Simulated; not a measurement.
`[CH3][GeH]([OH])[TeH]` + NH₃ → `[CH3][GeH]([NH2])[OH]` + H₂Te  (ligand exchange at a Ge–Te bond)

Calculated with an electronic-structure code (gas phase, PBE0-D4/def2-TZVP geometries, no zero-point term in ΔE). CCSD(T)/CBS adds triple-zeta CCSD(T) − MP2 to the extrapolated MP2 energy (def2 sets, frozen cores). This one scheme is used for every species. Functionals use def2-TZVPP. B3LYP here is the variant with VWN-RPA as its local correlation; programs differ in this. Elements past krypton have def2 core potentials. For Ge, Te outer-core shells are correlated without core-valence functions, which leaves a few kJ/mol of doubt a bond. Scalar relativity is left out up to krypton. Each species was taken in one conformer, which may not be the lowest.

```json
{"level": "B3LYP-D4", "ΔE (kJ/mol)": "62.6"}
{"level": "ωB97M-V", "ΔE (kJ/mol)": "56.8"}
{"level": "PBE0", "ΔE (kJ/mol)": "63.7"}
{"level": "SCS-MP2/def2-QZVPP", "ΔE (kJ/mol)": "59.3"}
```

What does CCSD(T)/CBS give? (Estimate.)

The program gave: +61.3 kJ/mol. The listed levels differ from it by 1.3, -4.5, 2.4, -2.0 kJ/mol.

Largest T1 diagnostic among the species: 0.011.

The D4 term adds +4.7 kJ/mol with B3LYP and +2.7 kJ/mol with PBE0; it sums over pairs of atoms, weighted by their polarisabilities, and B3LYP, whose exchange is more repulsive, gets the larger term. In def2-TZVPP, CCSD(T) changes the Hartree–Fock value by +4.5 kJ/mol (the triples alone add +2.1 kJ/mol) and MP2 changes it by +12.7 kJ/mol.

CCSD(T)/CBS has its own doubt, a few kJ/mol and more with outer-core shells, so smaller differences from it don't rank the levels.

Wall-clock times of runs on species here (3 to 11 atoms): PBE0-D4/def2-TZVPP single point (4 runs), 0.25 to 4.3 s each; wB97M-V/def2-TZVPP single point (4 runs), 0.95 to 16 s each; PBE0-D4/def2-TZVP vibrational analysis (3 runs), 1.5 to 95 s each; CCSD(T)/def2-TZVPP single point (4 runs), 0.75 s to 6.3 min each. They ran on 2 to 4 threads of various AMD EPYC, Arm Neoverse and Intel Xeon processors (where recorded). Some hosts were shared with other jobs. The program was a development build.
